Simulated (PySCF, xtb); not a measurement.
hexamethyldisiloxane (C6H18OSi2), SMILES C[Si](C)(C)O[Si](C)(C)C.

xtb with GFN2-xTB at its own geometry gives an orbital gap of 6.34 eV and a dipole moment of 0.39 D.

Coordinates come from a B3LYP-D3(BJ)/def2-SVP optimisation. One conformer was computed; it need not be the lowest.

Task: What does PBE/def2-SVP run with PySCF give? (The exact figures need the calculation; the answer reports its results.)

Result: gap 6.62 eV (levels -6.19 and 0.43 eV), dipole 0.56 D.
